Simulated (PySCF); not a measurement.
Species: C6H13OP.
Z-matrix (Å and degrees, PBE0-D3(BJ)/def2-SVP geometry), rows numbered from 1:
```
C 
C   1  1.5009
C   2  1.5037  1  115.58
P   2  1.6871  1  117.35  3  -178.46
C   4  1.8711  2  103.27  1  -179.64
C   5  1.5309  4  115.21  2    82.30
C   6  1.5200  5  113.85  4    70.37
O   7  1.4014  6  113.92  5   -54.88
H   1  1.1001  2  112.35  3   178.06
H   1  1.1047  2  110.62  3    56.93
H   1  1.1049  2  110.75  3   -60.79
H   3  1.1003  2  112.72  1   130.92
H   3  1.1005  2  111.51  1     9.58
H   3  1.1039  2  110.93  1  -109.87
H   5  1.1034  4  106.43  2  -156.72
H   5  1.1020  4  109.11  2   -42.34
H   6  1.1057  5  110.04  4   -52.38
H   6  1.1044  5  109.94  4  -168.38
H   7  1.1028  6  109.42  5    63.34
H   7  1.1094  6  109.07  5   179.48
H   8  0.9642  7  108.73  6   -52.69
```

All values: PBE0/pcSseg-1 (PySCF, non-relativistic), on one gas-phase PBE0-D3(BJ)/def2-SVP geometry that isn't relaxed in the solvent. The solvent is an IEF-PCM continuum (Bondi radii, 1.10 Å for H, scaled by 1.2). Only the electrostatic response of the medium enters.

Gas phase at PBE0/pcSseg-1: HOMO -6.42 eV, LUMO -1.03 eV, dipole 3.14 D.

Problem. What does the continuum do to the energy, the frontier levels and the dipole at PBE0/pcSseg-1 in benzene and tetrahydrofuran?

Solution. 
```json
{"solvent": "benzene", "ε": "2.271", "E(solvent) − E(gas) (kJ/mol)": "-11.74", "polarisation term (kJ/mol)": "-12.66", "distortion of the solute (kJ/mol)": "0.92", "HOMO (eV)": "-6.40", "LUMO (eV)": "-1.01", "dipole (D)": "3.66"}
{"solvent": "tetrahydrofuran", "ε": "7.426", "E(solvent) − E(gas) (kJ/mol)": "-22.46", "polarisation term (kJ/mol)": "-26.21", "distortion of the solute (kJ/mol)": "3.75", "HOMO (eV)": "-6.41", "LUMO (eV)": "-1.03", "dipole (D)": "4.22"}
```

The first energy column is the sum of the next two and covers electrostatics alone. From benzene to tetrahydrofuran the lowering changes by a factor 1.91, Onsager's factor (ε − 1)/(2ε + 1) by 1.77 and ε itself by 3.3.

Problem. Which radius a makes the point-dipole formula ΔE = −[(ε − 1)/(2ε + 1)]·μ²/a³ give the value in tetrahydrofuran, with the gas-phase dipole?

Solution. μ = 1.236 au and |ΔE| = 0.00856 Eh give a = 2.20 Å; the farthest nucleus lies 3.82 Å from the centroid of the nuclei, so such a sphere wouldn't even hold the nuclei. The formula assumes a rigid point dipole at the centre of a sphere.

Problem. Which Mulliken charges (PBE0/pcSseg-1) respond most in benzene (means over atoms taken as equivalent)?

Solution. 
```csv
atoms,environment,gas (e),solvent (e),change
P4,phosphorus bonded to 2 C,+0.351,+0.312,-0.039
O8,alcohol oxygen,-0.435,-0.455,-0.020
H21,hydroxyl hydrogen,+0.229,+0.239,+0.010
C2,carbon bonded to 2 C and P,-0.592,-0.586,+0.006
H17/H18,methylene hydrogen,+0.124,+0.130,+0.006
H12/H13/H14,methyl hydrogen,+0.134,+0.138,+0.004
H15/H16,methylene hydrogen,+0.149,+0.153,+0.004
C1,methyl carbon,-0.188,-0.192,-0.004
```

Problem. How do the nuclear quadrupole coupling constants eQVzz/h respond in benzene?

Solution. 
| nucleus | Q (barn) | gas (MHz) | solvent (MHz) | η gas | η solvent |
| --- | --- | --- | --- | --- | --- |
| 17O at O8 | -0.0256 | 11.38 | 11.22 | 0.95 | 0.95 |

Time and hardware: 3 timed runs behind this (PBE0/pcSseg-1 NMR shielding; inputs of 21 atoms) took 35 to 48 s of wall time each, on one thread of Intel Xeon Platinum 8375C. The hosts were shared with other jobs, which can slow a run.
